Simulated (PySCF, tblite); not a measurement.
Isomers of C4H9FSi, one GFN2-xTB conformer each. Single-point energies are computed at PBE0/pcSseg-1 (PySCF, gas phase, no added dispersion term), electronic only.

```
                 SMILES  GFN2-xTB relative energy (kcal/mol)
   C[Si@H]1C[C@@H](F)C1                                  5.2
 C[C@@H]1[SiH2]C[C@H]1F                                  0.0
       C/C([SiH3])=C/CF                                  6.4
    C[Si@H]1C[C@H](F)C1                                  5.4
C[C@@H]1C[SiH2][C@@H]1F                                  3.3
```

Conformers: `[CH3:1][Si@H:2]1[CH2:3][C@@H:4]([F:5])[CH2:6]1` with C1–Si2–C3–C4 127°, Si2–C3–C4–F5 -135°, C3–C4–C6–Si2 15°, C1–Si2–C6–C4 -127°; `[CH3:1][C@@H:2]1[SiH2:3][CH2:4][C@H:5]1[F:6]` with C1–C2–Si3–C4 -132°, C2–Si3–C4–C5 12°, Si3–C4–C5–F6 -136°, C1–C2–C5–C4 140°; `[CH3:1]/[C:2]([SiH3:3])=[CH:4]/[CH2:5][F:6]` with C2–C4–C5–F6 0°; `[CH3:1][Si@H:2]1[CH2:3][C@H:4]([F:5])[CH2:6]1` with C1–Si2–C3–C4 104°, Si2–C3–C4–F5 130°, C3–C4–C6–Si2 -10°, C1–Si2–C6–C4 -104°; `[CH3:1][C@@H:2]1[CH2:3][SiH2:4][C@@H:5]1[F:6]` with C1–C2–C3–Si4 -101°, C2–C3–Si4–C5 -13°, C3–Si4–C5–F6 132°, C1–C2–C5–Si4 101°.

Q: What does PBE0/pcSseg-1 give for the same structures?

A: 
| SMILES | PBE0/pcSseg-1 E (Eh) | PBE0/pcSseg-1 (kcal/mol) | GFN2-xTB (kcal/mol) | point group |
| --- | --- | --- | --- | --- |
| C[Si@H]1C[C@@H](F)C1 | -546.72222 | 0.0 | 5.2 | Cs |
| C[Si@H]1C[C@H](F)C1 | -546.72075 | 0.9 | 5.4 | Cs |
| C[C@@H]1[SiH2]C[C@H]1F | -546.70591 | 10.2 | 0.0 | C1 |
| C[C@@H]1C[SiH2][C@@H]1F | -546.69579 | 16.6 | 3.3 | C1 |
| C/C([SiH3])=C/CF | -546.69015 | 20.1 | 6.4 | Cs |

GFN2-xTB puts C[C@@H]1[SiH2]C[C@H]1F lowest instead; measured from each level's own lowest isomer, the values differ by up to 13.7 kcal/mol (C/C([SiH3])=C/CF: 6.4 against 20.1). As drawn, the lowest has a four-membered ring, which the highest lacks; the highest has a C=C bond outside aromatic rings, which the lowest lacks. Neighbours under 2.5 kcal/mol apart (C[Si@H]1C[C@@H](F)C1 and C[Si@H]1C[C@H](F)C1) can change places with a better method, another conformer or zero-point energy. C[Si@H]1C[C@@H](F)C1 and C[Si@H]1C[C@H](F)C1 are stereoisomers, 0.9 kcal/mol apart in the conformers taken.

Q: Which frontier levels, dipoles and rotational constants go with these structures?

A: 
```tsv
SMILES	HOMO (eV, PBE0/pcSseg-1)	LUMO (eV)	dipole (D)	A, B, C (MHz)
C[Si@H]1C[C@@H](F)C1	-8.08	0.91	2.14	5995, 1656, 1595
C[Si@H]1C[C@H](F)C1	-8.06	0.85	2.42	6666, 1654, 1548
C[C@@H]1[SiH2]C[C@H]1F	-7.90	0.25	1.73	3459, 2682, 1683
C[C@@H]1C[SiH2][C@@H]1F	-7.65	0.18	1.84	3529, 2844, 1896
C/C([SiH3])=C/CF	-7.29	-0.10	2.15	3670, 2282, 1457
```

Q: What happens when harmonic zero-point energies from GFN2-xTB frequencies are added?

A: 
```tsv
SMILES	ZPE (kcal/mol)	electronic (kcal/mol)	with ZPE (kcal/mol)
C[Si@H]1C[C@@H](F)C1	74.4	0.0	0.0
C[Si@H]1C[C@H](F)C1	74.4	0.9	0.8
C[C@@H]1[SiH2]C[C@H]1F	73.6	10.2	9.4
C[C@@H]1C[SiH2][C@@H]1F	73.6	16.6	15.8
C/C([SiH3])=C/CF	70.8	20.1	16.5
```

The zero-point energies span 3.6 kcal/mol. The order is unchanged.

Wall-clock times with 15 atoms in the input: PBE0/pcSseg-1 NMR shielding in PySCF (5 runs), 21 to 36 s each. They ran on one thread of various Arm Neoverse and Intel Xeon processors. Each time covers all that its run computed. The hosts were shared, so the times are rough.
